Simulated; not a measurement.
Reactions of C$_{2}$H$_{4}$BrNSi (`C[Si]1(Br)C=N1`).

Program: an electronic-structure code. Geometries: PBE0-D4/def2-TZVP. ΔE: electronic, gas phase. CCSD(T)/CBS is the MP2 limit (def2-TZVPP, def2-QZVPP) plus CCSD(T) − MP2 in def2-TZVPP, frozen cores. This one scheme is used for every species, atoms too. For atomizations the MP2-based limit and the directly extrapolated one differ by several kJ/mol either way, and by 10 to 25 for some Ge, Se and Sn compounds, so smaller differences from it don't rank the levels. Functionals use def2-TZVPP. Open shells (•) are unrestricted, without spin–orbit coupling. Spin–orbit coupling would lower the free atoms: a little for C, Si; clearly for Br. def2 core potentials past Kr. Bonds to Br, I, Ta are less sure, by a few kJ/mol each and by 10 to 20 or more in all where they break to atoms, as the def2 sets lack core-valence functions. Scalar relativity is left out up to krypton. Each species was taken in one conformer, which may not be the lowest.

```json
{"reaction": "`C[Si]1(Br)C=N1` → `Br[SiH]1C=N1` + `[CH2]` (triplet)", "CCSD/CBS(def2) (kJ/mol)": "478", "PBE-D4 (kJ/mol)": "495", "HF/CBS(def2) (kJ/mol)": "338", "CCSD(T)/CBS(def2) (kJ/mol)": "490"}
{"reaction": "`C[Si]1(Br)C=N1` + `[O]=[Ta]([OH])([OH])[OH]` → `C[O][Ta](=[O])([OH])[OH]` + `Br[SiH]1C=N1`", "CCSD/CBS(def2) (kJ/mol)": "73", "PBE-D4 (kJ/mol)": "69", "HF/CBS(def2) (kJ/mol)": "59", "CCSD(T)/CBS(def2) (kJ/mol)": "74"}
{"reaction": "`C[Si]1(Br)C=N1` + H₂S → CH₃SH + `Br[SiH]1C=N1`", "CCSD/CBS(def2) (kJ/mol)": "68", "PBE-D4 (kJ/mol)": "65", "HF/CBS(def2) (kJ/mol)": "60", "CCSD(T)/CBS(def2) (kJ/mol)": "68"}
{"reaction": "`C[Si]1(Br)C=N1` + HI → `Br[Si]1(I)C=N1` + CH₄", "CCSD/CBS(def2) (kJ/mol)": "-73", "PBE-D4 (kJ/mol)": "-75", "HF/CBS(def2) (kJ/mol)": "-67", "CCSD(T)/CBS(def2) (kJ/mol)": "-76"}
{"reaction": "`C[Si]1(Br)C=N1` + H₂ → `C[SiH]1C=N1` + HBr", "CCSD/CBS(def2) (kJ/mol)": "77", "PBE-D4 (kJ/mol)": "80", "HF/CBS(def2) (kJ/mol)": "63", "CCSD(T)/CBS(def2) (kJ/mol)": "81"}
{"reaction": "`C[Si]1(Br)C=N1` → Br• + 2 C• + 4 H• + N• + Si•", "CCSD/CBS(def2) (kJ/mol)": "3318", "PBE-D4 (kJ/mol)": "3492", "HF/CBS(def2) (kJ/mol)": "2364", "CCSD(T)/CBS(def2) (kJ/mol)": "3389"}
{"reaction": "`C[Si]1(Br)C=N1` + H₂ → `Br[SiH]1C=N1` + CH₄", "CCSD/CBS(def2) (kJ/mol)": "-17", "PBE-D4 (kJ/mol)": "-12", "HF/CBS(def2) (kJ/mol)": "-36", "CCSD(T)/CBS(def2) (kJ/mol)": "-14"}
```

Largest T1 diagnostic: 0.020, for `[O]=[Ta]([OH])([OH])[OH]`.

Wall times of runs on species here (2 to 11 atoms): PBE0-D4/def2-TZVPP single point (13 runs), 0.05 to 4.7 s each; PBE-D4/def2-TZVPP single point (13 runs), 0.1 to 3.4 s each; CCSD(T)/def2-TZVPP single point (13 runs), 0.1 s to 13 min each; CCSD(T)/def2-QZVPP single point (7 runs), 0.15 to 14 s each; PBE0-D4/def2-TZVP vibrational analysis (13 runs), 0.15 s to 3.6 min each; MP2/def2-QZVPP single point (6 runs), 10 to 31 s each. They ran on 2 to 4 threads of various AMD EPYC, Arm Neoverse and Intel Xeon processors (where recorded). Some hosts were shared, so the times are rough. The program was a development build.
